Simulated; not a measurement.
Exchange energies: the exact (Fock) value of the Kohn-Sham orbitals and density-functional approximations, in hartree. Species: Ru3+ [Kr] 4d5; Si4+ [Ne]; Rf4+ [Rn] 5f14. All-electron calculation, non-relativistic Kohn-Sham, exchange-only B88, spin-polarised, spherical densities, point nucleus. Program: a radial shooting solver on a logarithmic mesh with Libxc functionals. Every spin shell is full or empty, so the densities are truly spherical. Functionals are evaluated on that one density, not self-consistently.

functional	Ru3+	Si4+	Rf4+
exact	-128.318	-19.1681	-527.083
LDA	-121.68	-17.524	-509.39
B88	-128.32	-19.153	-527.44
PBE	-127.72	-19.034	-525.42
RPBE	-128.00	-19.163	-525.93
PW86	-128.12	-19.246	-524.66
WC	-127.10	-18.819	-524.23
SOGGA	-125.20	-18.434	-518.63
G96	-128.71	-19.180	-529.69
EV93	-128.04	-19.443	-524.17
revTPSS	-127.15	-19.092	-522.51
SCAN	-128.56	-19.230	-527.06
MS2	-127.61	-19.191	-523.56
TASK	-125.36	-18.697	-518.58

Timing: 3 timed runs behind this took 0.07 to 0.24 s of wall time each, on one thread (processor not recorded).
